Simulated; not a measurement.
Program: an electronic-structure code.

Input:

```yaml
crystal:
  periodic: [false, false, false]
  atoms:
    - { symbol: Ti, position_ang: [0.070443, 0.015561, 0.004474] }
    - { symbol: F, position_ang: [-0.013396, -0.033234, 1.72613] }
    - { symbol: "N", position_ang: [1.754668, -0.009026, -0.72537] }
    - { symbol: H, position_ang: [2.405774, -0.740112, -0.785192] }
    - { symbol: H, position_ang: [2.185983, 0.896072, -0.825965] }
    - { symbol: F, position_ang: [-0.674283, 1.450627, -0.615438] }
    - { symbol: F, position_ang: [-0.693811, -1.457794, -0.594297] }
basis:
  gaussian: { orbitals: def2-SVP }
hamiltonian:
  xc: hf
md:
  timestep: 2.0
  n_steps: 25
  ensemble: npt_langevin
  temperature: 1500.0
  initial_velocities: maxwell_boltzmann
  seed: 807614
  pressure: 1.0
```

Command:

```bash
$ dft run input.yaml --threads 1 --pin off --max-ram 2048MiB --backend cpu --events-out ev --progress --plain --runs-dir out
```

**Question.** Does this input run?

**Answer.** The input was rejected before any iteration.

```
Error: invalid value for `basis.gaussian`: such a run doesn't read md.pressure; remove what it names
```

Timing: the run behind this (7 atoms in its input) lasted 0.02 s of wall time on one thread of Intel Xeon 6975P-C (Granite Rapids). The host was shared, so the time is rough. The program was a development build.
